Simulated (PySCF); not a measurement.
**Relativistic terms along the 6-electron series**

Hartree-Fock calculated with PySCF 2.14 for the closed shells 1s1/2, 2s1/2, 2p1/2, each ion in its own even-tempered s, p basis with a Gaussian nucleus. DC is four-component Dirac-Coulomb; Gaunt and Breit enter at first order (for levels, after relaxing the spinors in their mean field); X2C-1e keeps the bare 1/r₁₂; QED is absent.

| ion | E(DC) (hartree) | X2C-1e − DC (hartree) | Gaunt (hartree) | Breit (hartree) |
| --- | --- | --- | --- | --- |
| As²⁷⁺ | -1552.097 | 0.1702 | 0.7868 | 0.7469 |
| Nb³⁵⁺ | -2448.758 | 0.3231 | 1.560 | 1.480 |
| Cd⁴²⁺ | -3415.186 | 0.5170 | 2.570 | 2.436 |
| Ba⁵⁰⁺ | -4741.259 | 0.8256 | 4.201 | 3.983 |
| Eu⁵⁷⁺ | -6110.497 | 1.192 | 6.143 | 5.825 |
| Lu⁶⁵⁺ | -7937.567 | 1.757 | 9.086 | 8.620 |
| Pt⁷²⁺ | -9791.521 | 2.422 | 12.44 | 11.81 |
| Md⁹⁵⁺ | -18031.797 | 6.791 | 31.01 | 29.55 |

Estimate the missing row, Ra⁸²⁺.

The calculation gives E(DC) (hartree) -12918.394; X2C-1e − DC (hartree) 3.780; Gaunt (hartree) 18.82; Breit (hartree) 17.89.

With what power of Z does each term grow between Z = 41 and Z = 101?

X2C-1e − DC: 3.38; Gaunt: 3.32; Breit: 3.32. One-electron relativistic terms scale as Z⁴α² at low Z and faster as Zα grows; two-electron ones (picture change, Gaunt, Breit) as Z³α².

Time and hardware: 9 timed runs behind this needed 75 s to 3.1 min of wall time each (median 1.7 min), on one thread of various Arm Neoverse and Intel Xeon processors. The hosts were shared with other jobs, which can slow a run.
